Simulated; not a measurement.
Reactions of C$_{3}$H$_{7}$GaO (`C=[C](C)[GaH][OH]`).

Isolated molecules relaxed with PBE0-D4/def2-TZVP; ΔE leaves out vibrations. CCSD(T)/CBS is the MP2 limit (def2-TZVPP, def2-QZVPP) plus CCSD(T) − MP2 in def2-TZVPP, frozen cores. This one scheme is used for every species, atoms too. For atomizations the MP2-based limit and the directly extrapolated one differ by several kJ/mol either way, and by 10 to 25 for some Ge, Se and Sn compounds, so smaller differences from it don't rank the levels. Functionals use def2-TZVPP. B3LYP here is the variant with VWN-RPA as its local correlation; programs differ in this. Open shells (•) are unrestricted, without spin–orbit coupling. Spin–orbit coupling would lower the free atoms: a little for C, O; clearly for Ga. Elements past krypton have def2 core potentials. For Br, Ga, I, Se outer-core shells are correlated without core-valence functions, so the limit isn't a true one: a few kJ/mol of doubt a bond, and 10 to 20 or more in all where bonds break to atoms. Scalar relativity is left out up to krypton. Each species was taken in one conformer, which may not be the lowest.

```json
{"reaction": "`C=[C](C)[GaH][OH]` + H₂Se → `[OH][GaH][SeH]` + propene", "MP2/CBS(def2) (kJ/mol)": "-109", "PBE0-D4 (kJ/mol)": "-113", "B3LYP-D4 (kJ/mol)": "-110", "CCSD(T)/CBS(def2) (kJ/mol)": "-108"}
{"reaction": "`C=[C](C)[GaH][OH]` + `[SiH3]S` → `C=C(C)S[SiH3]` + `[OH][GaH2]`", "MP2/CBS(def2) (kJ/mol)": "36", "PBE0-D4 (kJ/mol)": "32", "B3LYP-D4 (kJ/mol)": "33", "CCSD(T)/CBS(def2) (kJ/mol)": "40"}
{"reaction": "`C=[C](C)[GaH][OH]` + H₂ → `[OH][GaH2]` + propene", "MP2/CBS(def2) (kJ/mol)": "-7", "PBE0-D4 (kJ/mol)": "-23", "B3LYP-D4 (kJ/mol)": "-22", "CCSD(T)/CBS(def2) (kJ/mol)": "-15"}
{"reaction": "`C=[C](C)[GaH][OH]` + HBr → `[OH][GaH][Br]` + propene", "MP2/CBS(def2) (kJ/mol)": "-137", "PBE0-D4 (kJ/mol)": "-142", "B3LYP-D4 (kJ/mol)": "-140", "CCSD(T)/CBS(def2) (kJ/mol)": "-136"}
{"reaction": "`C=[C](C)[GaH][OH]` + HI → `C=C(C)I` + `[OH][GaH2]`", "MP2/CBS(def2) (kJ/mol)": "31", "PBE0-D4 (kJ/mol)": "35", "B3LYP-D4 (kJ/mol)": "36", "CCSD(T)/CBS(def2) (kJ/mol)": "37"}
{"reaction": "`C=[C](C)[GaH][OH]` → 3 C• + Ga• + 7 H• + O•", "MP2/CBS(def2) (kJ/mol)": "4605", "PBE0-D4 (kJ/mol)": "4523", "B3LYP-D4 (kJ/mol)": "4504", "CCSD(T)/CBS(def2) (kJ/mol)": "4530"}
{"reaction": "`C=[C](C)[GaH][OH]` + H–F → `[OH][GaH][F]` + propene", "MP2/CBS(def2) (kJ/mol)": "-81", "PBE0-D4 (kJ/mol)": "-89", "B3LYP-D4 (kJ/mol)": "-96", "CCSD(T)/CBS(def2) (kJ/mol)": "-84"}
{"reaction": "`C=[C](C)[GaH][OH]` + `C[SiH3]` → `[OH][GaH][CH2][SiH3]` + propene", "MP2/CBS(def2) (kJ/mol)": "-3", "PBE0-D4 (kJ/mol)": "-4", "B3LYP-D4 (kJ/mol)": "-1", "CCSD(T)/CBS(def2) (kJ/mol)": "-5"}
{"reaction": "`C=[C](C)[GaH][OH]` + NH₃ → `[NH2][GaH][OH]` + propene", "MP2/CBS(def2) (kJ/mol)": "-42", "PBE0-D4 (kJ/mol)": "-40", "B3LYP-D4 (kJ/mol)": "-42", "CCSD(T)/CBS(def2) (kJ/mol)": "-43"}
```

Largest T1 diagnostic: 0.015, for `[OH][GaH2]`.

Wall times of runs on species here (2 to 13 atoms): PBE0-D4/def2-TZVPP single point (18 runs), 0.05 to 4.9 s each on 2 to 4 threads; B3LYP-D4/def2-TZVPP single point (18 runs), 0.1 to 7.5 s each on 2 to 4 threads; CCSD(T)/def2-QZVPP single point (7 runs), 0.15 to 10 s each on 2 threads, plus one NVIDIA H100 GPU for one of the runs; PBE0-D4/def2-TZVP relaxation (18 runs), 0.15 s to 1.8 min each on 2 to 4 threads; MP2/def2-QZVPP single point (10 runs), 5.5 to 46 s each on 2 to 4 threads; PBE0-D4/def2-TZVP vibrational analysis (15 runs), 0.15 s to 2.5 min each on 2 to 4 threads. They ran on various AMD EPYC, Arm Neoverse and Intel Xeon processors (where recorded). Some hosts and some GPUs were shared, and the program was a development build.
